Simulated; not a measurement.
Reactions of C₂H₄GeO (`C#[C][GeH2][OH]`).

Calculated with an electronic-structure code (gas phase, PBE0-D4/def2-TZVP geometries, no zero-point term in ΔE). CBS: MP2 limit from def2 TZ/QZ plus the TZ coupled-cluster correction, frozen cores. This one scheme is used for every species. For Br, Ge, Se outer-core shells are correlated without core-valence functions, which leaves a few kJ/mol of doubt a bond. Scalar relativity is left out up to krypton. One conformer a species, not always the lowest.

**Question.** Order these by ΔE at CCSD(T)/CBS, lowest first. (Best estimate.)
A. `C#[C][GeH2][OH]` + `O[SiH2]O` → `O[SiH2][O][GeH2][OH]` + acetylene
B. `C#[C][GeH2][OH]` + `COC=O` → `C#CCOC=O` + `[OH][GeH3]`
C. `C#[C][GeH2][OH]` + `C[SeH]` → `C[Se][GeH2][OH]` + acetylene
D. `C#[C][GeH2][OH]` + `N[SiH](O)Cl` → `[OH][GeH2][NH][SiH](O)Cl` + acetylene
E. `C#[C][GeH2][OH]` + acetylene → `C#[C][GeH2][C]#C` + H₂O
F. `C#[C][GeH2][OH]` + HBr → `[OH][GeH2][Br]` + acetylene

**Answer.** F (-72.0 kJ/mol), C (-51.9 kJ/mol), A (-39.4 kJ/mol), D (-20.7 kJ/mol), E (+2.5 kJ/mol), B (+51.5 kJ/mol).

Largest T1 diagnostic: 0.015, for `COC=O`.

Wall-clock times of runs on species here: PBE0-D4/def2-TZVP vibrational analysis (11 runs), 0.8 s to 2.4 min each. They ran on 2 to 4 threads of various AMD EPYC, Arm Neoverse and Intel Xeon processors (where recorded). Some shared hosts; development build.
